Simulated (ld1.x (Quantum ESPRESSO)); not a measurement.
# Pseudopotential generation for Sb (Z = 51): TM, PBE, fully relativistic.

Input for ld1.x (Quantum ESPRESSO) 7.5:

```
&input
   title='Sb', zed=51., rel=2, dft='PBE', iswitch=3,
   config='[Kr] 4d10 5s2 5p3', rel_dist='average',
   nld=3, rlderiv=2.20, eminld=-3.0, emaxld=5.0, deld=0.02
 /
 &inputp
   pseudotype=2, tm=.true., lloc=-2, rcloc=1.30,
   nlcc=.true.,
   file_pseudopw='Sb.UPF', file_wfcaegen='ae.wfc', file_wfcncgen='nc.wfc', file_beta='beta', file_chi='chi'
 /
2
5S  1  0   2.00   0.00  2.00  2.00  0.0
5P  2  1   3.00   0.00  1.65  1.65  0.0
 &test
   configts(1)='5s2 5p3'
 /
```

Command:

```bash
ld1.x < Sb.in > Sb.out
```

Output (shortened: banner, matrices, multipoles, cross overlaps and the repeated all-electron block are left out):

```
Program LD1 v.7.5
     --------------------------- All-electron run ----------------------------

     Sb
     dirac relativistic calculation

     atomic number is 51.00
     dft =PBE   lsd =0 sic =0 latt =0  beta=0.20 tr2=1.0E-14
     Exchange-correlation= PBE
                           (   1   4   3   4   0   0   0)
     mesh =1243 r(mesh) =  98.80758 a.u. xmin = -7.00 dx = 0.01250
     1 Ry =  13.60569312 eV, c = 137.03599908

     n l j   nl                  e(Ry)          e(Ha)          e(eV)
     Spin orbit split results
     1 0 0.5 1S 1( 2.00)     -2225.9125     -1112.9563    -30285.0829
     2 0 0.5 2S 1( 2.00)      -338.6110      -169.3055     -4607.0372
     2 1 0.5 2P 1( 2.00)      -316.7719      -158.3860     -4309.9017
     2 1 1.5 2P 1( 4.00)      -298.2637      -149.1319     -4058.0848
     3 0 0.5 3S 1( 2.00)       -66.3886       -33.1943      -903.2624
     3 1 0.5 3P 1( 2.00)       -57.4646       -28.7323      -781.8460
     3 1 1.5 3P 1( 4.00)       -54.0495       -27.0247      -735.3803
     4 0 0.5 4S 1( 2.00)       -10.9296        -5.4648      -148.7051
     4 1 0.5 4P 1( 2.00)        -7.9126        -3.9563      -107.6570
     4 1 1.5 4P 1( 4.00)        -7.2815        -3.6408       -99.0700
     3 2 1.5 3D 1( 4.00)       -38.2981       -19.1491      -521.0728
     3 2 2.5 3D 1( 6.00)       -37.5884       -18.7942      -511.4168
     4 2 1.5 4D 1( 4.00)        -2.5152        -1.2576       -34.2211
     4 2 2.5 4D 1( 6.00)        -2.4238        -1.2119       -32.9780
     5 0 0.5 5S 1( 2.00)        -0.9421        -0.4711       -12.8184
     5 1 0.5 5P 1( 1.00)        -0.3856        -0.1928        -5.2469
     5 1 1.5 5P 1( 2.00)        -0.3410        -0.1705        -4.6392
     Averaged results
     1 0     1S 1( 2.00)     -2225.9125     -1112.9563    -30285.0829
     2 0     2S 1( 2.00)      -338.6110      -169.3055     -4607.0372
     2 1     2P 1( 6.00)      -304.4331      -152.2166     -4142.0238
     3 0     3S 1( 2.00)       -66.3886       -33.1943      -903.2624
     3 1     3P 1( 6.00)       -55.1878       -27.5939      -750.8689
     4 0     4S 1( 2.00)       -10.9296        -5.4648      -148.7051
     4 1     4P 1( 6.00)        -7.4919        -3.7459      -101.9324
     3 2     3D 1(10.00)       -37.8723       -18.9362      -515.2792
     4 2     4D 1(10.00)        -2.4604        -1.2302       -33.4752
     5 0     5S 1( 2.00)        -0.9421        -0.4711       -12.8184
     5 1     5P 1( 3.00)        -0.3559        -0.1779        -4.8418

     final scf error:  2.5E-15 reached in  26 iterations

     Etot =  -12967.001108 Ry,   -6483.500554 Ha, -176425.037803 eV

     Ekin =   13683.704019 Ry,    6841.852009 Ha,  186176.277663 eV
     Encl =  -31487.948944 Ry,  -15743.974472 Ha, -428415.370405 eV
     Eh   =    5178.452823 Ry,    2589.226412 Ha,   70456.439967 eV
     Exc  =    -341.209006 Ry,    -170.604503 Ha,   -4642.385028 eV

     normalization and overlap integrals

     s(1S/1S) =  1.000000  <r> =   0.0284  <r2> =    0.0011  r(max) =   0.0184
     s(2S/2S) =  1.000000  <r> =   0.1222  <r2> =    0.0177  r(max) =   0.1034
     s(2P/2P) =  1.000000  <r> =   0.1033  <r2> =    0.0131  r(max) =   0.0805
     s(2P/2P) =  1.000000  <r> =   0.1087  <r2> =    0.0144  r(max) =   0.0846
     s(3S/3S) =  1.000000  <r> =   0.3302  <r2> =    0.1248  r(max) =   0.2991
     s(3P/3P) =  1.000000  <r> =   0.3208  <r2> =    0.1197  r(max) =   0.2881
     s(3P/3P) =  1.000000  <r> =   0.3321  <r2> =    0.1280  r(max) =   0.2954
     s(4S/4S) =  1.000000  <r> =   0.7908  <r2> =    0.7075  r(max) =   0.7266
     s(4P/4P) =  1.000000  <r> =   0.8325  <r2> =    0.7915  r(max) =   0.7450
     s(4P/4P) =  1.000000  <r> =   0.8617  <r2> =    0.8479  r(max) =   0.7735
     s(3D/3D) =  1.000000  <r> =   0.3033  <r2> =    0.1092  r(max) =   0.2419
     s(3D/3D) =  1.000000  <r> =   0.3069  <r2> =    0.1117  r(max) =   0.2449
     s(4D/4D) =  1.000000  <r> =   1.0227  <r2> =    1.2362  r(max) =   0.8442
     s(4D/4D) =  1.000000  <r> =   1.0360  <r2> =    1.2692  r(max) =   0.8549
     s(5S/5S) =  1.000000  <r> =   2.2274  <r2> =    5.6528  r(max) =   1.9025
     s(5P/5P) =  1.000000  <r> =   2.8244  <r2> =    9.2941  r(max) =   2.2664
     s(5P/5P) =  1.000000  <r> =   2.9664  <r2> =   10.2679  r(max) =   2.3826

     ------------------------ End of All-electron run ------------------------

     --------------------- Generating NC pseudopotential ---------------------

      Generating local potential from pseudized AE potential:
      Matching radius rcloc =   1.3000
      Enforcing V''(0)=0 (lloc=-2)

      Local pseudo, rcloc= 1.308 Estimated cut-off energy=    18.68 Ry

      Computing core charge for nlcc:

       r > 1.62 : true rho core
       r < 1.62 : rho core = a sin(br)/r    a=   4.79  b=   1.67

      Integrated core pseudo-charge :   5.97

     Fully relativistic calculation: |psi|^2

     Wfc 5S LC norm =  0.99991484 SC norm =  0.00008107 missing  0.00000410

     Wfc 5P LC norm =  0.99994811 SC norm =  0.00005160 missing  0.00000029

     Wfc 5P LC norm =  0.99995309 SC norm =  0.00004014 missing  0.00000677

      Wfc   5S  rcut= 2.000  Using Troullier-Martins method

      Wfc   5P  rcut= 1.638  Using Troullier-Martins method

      Wfc   5P  rcut= 1.638  Using Troullier-Martins method

     ------------------- End of pseudopotential generation -------------------

     Computing logarithmic derivative in   2.19667
     Computing logarithmic derivative in   2.19667
     Computing the partial wave expansion
     R is outside the sphere for l=    0 j= 0.50
     R is outside the sphere for l=    1 j= 0.50
     R is outside the sphere for l=    1 j= 1.50

     ---------------------- Testing the pseudopotential ----------------------

     Sb
     dirac relativistic calculation

     atomic number is 51.00   valence charge is  5.00
     dft =PBE   lsd =0 sic =0 latt =0  beta=0.20 tr2=1.0E-14
     mesh =1243 r(mesh) =  98.80758 xmin = -7.00 dx = 0.01250

     n l  j  nl             e AE (Ry)       e PS (Ry)    De AE-PS (Ry)
     1 0 0.5 5S   1( 2.00)       -0.94214       -0.94214        0.00000
     2 1 0.5 5P   1( 1.00)       -0.38564       -0.38562       -0.00002
     2 1 1.5 5P   1( 2.00)       -0.34097       -0.34097       -0.00000

     eps = 1.1E-15  iter =  6

     Etot =  -12967.001108 Ry,   -6483.500554 Ha, -176425.037803 eV
     Etotps =   -17.364064 Ry,      -8.682032 Ha,    -236.250126 eV

     Ekin =       3.537296 Ry,       1.768648 Ha,      48.127368 eV
     Encl =     -22.892664 Ry,     -11.446332 Ha,    -311.470561 eV
     Ehrt =       8.568742 Ry,       4.284371 Ha,     116.583670 eV
     Ecxc =      -9.628516 Ry,      -4.814258 Ha,    -131.002630 eV
     (Ecc =      -6.364981 Ry,      -3.182491 Ha,     -86.599979 eV)
     Epseu=       3.051078 Ry,       1.525539 Ha,      41.512028 eV

     ---------------------- End of pseudopotential test ----------------------
```

Note: ghost states, extra bound levels that the all-electron valence spectrum of the same l lacks: s at -36.4 eV, d at -5.9 eV. A true bound ghost makes a file unfit for plane-wave use.

Generation and configuration tests took about 1.2 s on one core of a shared server CPU.

Transferability test of the new file with ld1.x, input:

```
&input
   title='Sb', zed=51., rel=2, dft='PBE', iswitch=2,
   config='[Kr] 4d10 5s2 5p3', rel_dist='average'
 /
 &test
   file_pseudo='Sb.UPF', nconf=8,
   configts(1)='5s2 5p3',
   configts(2)='5s2 5p2',
   configts(3)='5s2 5p1',
   configts(4)='5s2 5p0',
   configts(5)='5s0 5p5',
   configts(6)='5s1 5p3',
   configts(7)='5s1 5p0',
   configts(8)='5s2 5p2.5'
 /
```

```bash
ld1.x < Sb.test.in > Sb.test.out
```

Pseudopotential blocks of its output, shortened (energy terms left out; the distinct warnings before each block abridged to one line each):

```
     ---------------------- Testing the pseudopotential ----------------------

     n l  j  nl             e AE (Ry)       e PS (Ry)    De AE-PS (Ry)
     1 0 0.5 5S   1( 2.00)       -0.94214       -0.94214        0.00000
     2 1 0.5 5P   1( 1.00)       -0.38564       -0.38562       -0.00002
     2 1 1.5 5P   1( 2.00)       -0.34097       -0.34097       -0.00000

     eps = 9.0E-16  iter =  6

     Etot =  -12967.001108 Ry,   -6483.500554 Ha, -176425.037803 eV
     Etotps =   -17.364064 Ry,      -8.682032 Ha,    -236.250126 eV

     ---------------------- End of pseudopotential test ----------------------

          ---------------------- Testing the pseudopotential ----------------------

     n l  j  nl             e AE (Ry)       e PS (Ry)    De AE-PS (Ry)
     1 0 0.5 5S   1( 2.00)       -1.51601       -1.51592       -0.00009
     2 1 0.5 5P   1( 0.67)       -0.91870       -0.91862       -0.00008
     2 1 1.5 5P   1( 1.33)       -0.86451       -0.86454        0.00003

     eps = 2.0E-15  iter =  7

     Etot =  -12966.388619 Ry,   -6483.194309 Ha, -176416.704460 eV
     Etotps =   -16.751703 Ry,      -8.375851 Ha,    -227.918529 eV
     dEtot_ae =       0.612489 Ry
     dEtot_ps =       0.612361 Ry,   Delta E=       0.000128 Ry

     ---------------------- End of pseudopotential test ----------------------

          ---------------------- Testing the pseudopotential ----------------------

     n l  j  nl             e AE (Ry)       e PS (Ry)    De AE-PS (Ry)
     1 0 0.5 5S   1( 2.00)       -2.16123       -2.16448        0.00325
     2 1 0.5 5P   1( 0.33)       -1.52015       -1.52368        0.00353
     2 1 1.5 5P   1( 0.67)       -1.45581       -1.46013        0.00432

     eps = 2.1E-16  iter =  7

     Etot =  -12965.213480 Ry,   -6482.606740 Ha, -176400.715889 eV
     Etotps =   -15.575176 Ry,      -7.787588 Ha,    -211.911069 eV
     dEtot_ae =       1.787628 Ry
     dEtot_ps =       1.788888 Ry,   Delta E=      -0.001260 Ry

     ---------------------- End of pseudopotential test ----------------------

          ---------------------- Testing the pseudopotential ----------------------

     n l  j  nl             e AE (Ry)       e PS (Ry)    De AE-PS (Ry)
     1 0 0.5 5S   1( 2.00)       -2.85875       -2.87763        0.01888  !
     2 1 0.5 5P   1( 0.00)       -2.17287       -2.19439        0.02152  !
     2 1 1.5 5P   1( 0.00)       -2.09782       -2.12348        0.02567  !

     eps = 3.2E-17  iter =  7

     Etot =  -12963.417229 Ry,   -6481.708614 Ha, -176376.276638 eV
     Etotps =   -13.767121 Ry,      -6.883561 Ha,    -187.311226 eV
     dEtot_ae =       3.583880 Ry
     dEtot_ps =       3.596943 Ry,   Delta E=      -0.013063 Ry

     ---------------------- End of pseudopotential test ----------------------

          ---------------------- Testing the pseudopotential ----------------------

     n l  j  nl             e AE (Ry)       e PS (Ry)    De AE-PS (Ry)
     1 0 0.5 5S   1( 0.00)       -1.05433       -1.05311       -0.00122
     2 1 0.5 5P   1( 1.67)       -0.47124       -0.47001       -0.00123
     2 1 1.5 5P   1( 3.33)       -0.42107       -0.41987       -0.00120

     eps = 2.1E-15  iter =  9

     Etot =  -12965.797430 Ry,   -6482.898715 Ha, -176408.660922 eV
     Etotps =   -16.159841 Ry,      -8.079921 Ha,    -219.865844 eV
     dEtot_ae =       1.203679 Ry
     dEtot_ps =       1.204223 Ry,   Delta E=      -0.000544 Ry

     ---------------------- End of pseudopotential test ----------------------

          ---------------------- Testing the pseudopotential ----------------------

     n l  j  nl             e AE (Ry)       e PS (Ry)    De AE-PS (Ry)
     1 0 0.5 5S   1( 1.00)       -1.57644       -1.57536       -0.00108
     2 1 0.5 5P   1( 1.00)       -0.96808       -0.96726       -0.00082
     2 1 1.5 5P   1( 2.00)       -0.91157       -0.91097       -0.00060

     eps = 1.8E-16  iter =  9

     Etot =  -12965.748811 Ry,   -6482.874406 Ha, -176407.999435 eV
     Etotps =   -16.112068 Ry,      -8.056034 Ha,    -219.215848 eV
     dEtot_ae =       1.252297 Ry
     dEtot_ps =       1.251996 Ry,   Delta E=       0.000301 Ry

     ---------------------- End of pseudopotential test ----------------------

          BEWARE! Errors in PS-KS equations
     Warning: n=1, l=0 expected 0 nodes, found 1
     Warning: n=2, l=1 expected 0 nodes, found 1
     ---------------------- Testing the pseudopotential ----------------------

     n l  j  nl             e AE (Ry)       e PS (Ry)    De AE-PS (Ry)
     1 0 0.5 5S   1( 1.00)       -3.65815       -3.65815        0.00000
     2 1 0.5 5P   1( 0.00)       -2.92159       -3.79807        0.87648  !
     2 1 1.5 5P   1( 0.00)       -2.83401       -3.68421        0.85020  !

     eps = 1.6E-29  iter =  3

     Etot =  -12960.161907 Ry,   -6480.080954 Ha, -176331.985732 eV
     Etotps =   -10.023128 Ry,      -5.011564 Ha,    -136.371600 eV
     dEtot_ae =       6.839201 Ry
     dEtot_ps =       7.340936 Ry,   Delta E=      -0.501735 Ry

     ---------------------- End of pseudopotential test ----------------------

          ---------------------- Testing the pseudopotential ----------------------

     n l  j  nl             e AE (Ry)       e PS (Ry)    De AE-PS (Ry)
     1 0 0.5 5S   1( 2.00)       -1.21837       -1.21815       -0.00021
     2 1 0.5 5P   1( 0.83)       -0.64203       -0.64182       -0.00021
     2 1 1.5 5P   1( 1.67)       -0.59268       -0.59252       -0.00017

     eps = 7.6E-15  iter =  8

     Etot =  -12966.760787 Ry,   -6483.380394 Ha, -176421.768068 eV
     Etotps =   -17.123802 Ry,      -8.561901 Ha,    -232.981193 eV
     dEtot_ae =       0.240321 Ry
     dEtot_ps =       0.240262 Ry,   Delta E=       0.000059 Ry

     ---------------------- End of pseudopotential test ----------------------
```
